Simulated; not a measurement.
Species: Po30+. Configuration: [Kr] 4d10 4f8. Calculated with a radial shooting solver on a logarithmic mesh with Libxc functionals: scalar-relativistic Kohn-Sham, PBEsol, spin-polarised, spherical densities, finite nucleus; open shells are filled with parallel spins first (spin-orbit coupling, left out, can overturn this in heavy ions); Fermi nuclear charge, rms radius 5.5628 fm.

Normalised radial functions P(r) = r R(r), r in bohr:

| r | 4p down | 4d up | 4f up |
|---|---|---|---|
| 0.000863 | 0.0061 | 0.0000 | 0.0000 |
| 0.000973 | 0.0075 | 0.0000 | 0.0000 |
| 0.001097 | 0.0091 | 0.0001 | 0.0000 |
| 0.001237 | 0.0110 | 0.0001 | 0.0000 |
| 0.001395 | 0.0134 | 0.0001 | 0.0000 |
| 0.001585 | 0.0165 | 0.0001 | 0.0000 |
| 0.001787 | 0.0201 | 0.0002 | 0.0000 |
| 0.002015 | 0.0244 | 0.0003 | 0.0000 |
| 0.002272 | 0.0297 | 0.0003 | 0.0000 |
| 0.002562 | 0.0360 | 0.0005 | 0.0000 |
| 0.002888 | 0.0436 | 0.0007 | 0.0000 |
| 0.003283 | 0.0535 | 0.0009 | 0.0000 |
| 0.003701 | 0.0648 | 0.0013 | 0.0000 |
| 0.004173 | 0.0783 | 0.0017 | 0.0000 |
| 0.004705 | 0.0944 | 0.0024 | 0.0000 |
| 0.005305 | 0.1136 | 0.0033 | 0.0000 |
| 0.006029 | 0.1379 | 0.0046 | 0.0000 |
| 0.006798 | 0.1650 | 0.0063 | 0.0001 |
| 0.007665 | 0.1966 | 0.0087 | 0.0001 |
| 0.008642 | 0.2333 | 0.0118 | 0.0001 |
| 0.009744 | 0.2754 | 0.0161 | 0.0002 |
| 0.01107 | 0.3265 | 0.0224 | 0.0004 |
| 0.01249 | 0.3803 | 0.0303 | 0.0005 |
| 0.01408 | 0.4392 | 0.0409 | 0.0008 |
| 0.01587 | 0.5024 | 0.0549 | 0.0013 |
| 0.0179 | 0.5682 | 0.0733 | 0.0020 |
| 0.02034 | 0.6382 | 0.0991 | 0.0031 |
| 0.02293 | 0.6999 | 0.1305 | 0.0047 |
| 0.02586 | 0.7526 | 0.1705 | 0.0071 |
| 0.02916 | 0.7900 | 0.2206 | 0.0107 |
| 0.03287 | 0.8047 | 0.2823 | 0.0160 |
| 0.03706 | 0.7883 | 0.3570 | 0.0236 |
| 0.04212 | 0.7272 | 0.4513 | 0.0356 |
| 0.0475 | 0.6211 | 0.5531 | 0.0517 |
| 0.05355 | 0.4630 | 0.6652 | 0.0743 |
| 0.06038 | 0.2527 | 0.7831 | 0.1055 |
| 0.06808 | -0.0035 | 0.8990 | 0.1479 |
| 0.07737 | -0.3103 | 1.0081 | 0.2087 |
| 0.08724 | -0.6033 | 1.0817 | 0.2835 |
| 0.09836 | -0.8669 | 1.1100 | 0.3785 |
| 0.1109 | -1.0612 | 1.0750 | 0.4959 |
| 0.125 | -1.1452 | 0.9605 | 0.6363 |
| 0.1421 | -1.0752 | 0.7383 | 0.8096 |
| 0.1602 | -0.8414 | 0.4348 | 0.9892 |
| 0.1807 | -0.4524 | 0.0511 | 1.1766 |
| 0.2037 | 0.0554 | -0.3860 | 1.3595 |
| 0.2297 | 0.6187 | -0.8359 | 1.5221 |
| 0.261 | 1.1899 | -1.2739 | 1.6537 |
| 0.2943 | 1.6120 | -1.5921 | 1.7204 |
| 0.3318 | 1.8605 | -1.7799 | 1.7195 |
| 0.3741 | 1.9078 | -1.8169 | 1.6457 |
| 0.4218 | 1.7674 | -1.7083 | 1.5029 |
| 0.4756 | 1.4883 | -1.4827 | 1.3038 |
| 0.5406 | 1.1152 | -1.1650 | 1.0517 |
| 0.6095 | 0.7677 | -0.8496 | 0.8042 |
| 0.6872 | 0.4752 | -0.5639 | 0.5712 |
| 0.7748 | 0.2620 | -0.3376 | 0.3733 |
| 0.8736 | 0.1271 | -0.1803 | 0.2220 |
| 0.9929 | 0.0502 | -0.0802 | 0.1131 |
| 1.119 | 0.0178 | -0.0323 | 0.0529 |
| 1.262 | 0.0053 | -0.0110 | 0.0214 |

4p down: eigenvalue -1630.8 eV, 2 radial nodes at r = 0.0680, 0.201 bohr, <r> = 0.380 bohr, 90 % of the charge inside 0.546 bohr. 4d up: eigenvalue -1374.8 eV, 1 radial node at r = 0.183 bohr, <r> = 0.388 bohr, 90 % of the charge inside 0.570 bohr. 4f up: eigenvalue -1091.9 eV, 0 radial nodes, <r> = 0.374 bohr, 90 % of the charge inside 0.569 bohr.

The calculation behind this took 0.22 s of wall time on one thread (processor not recorded).
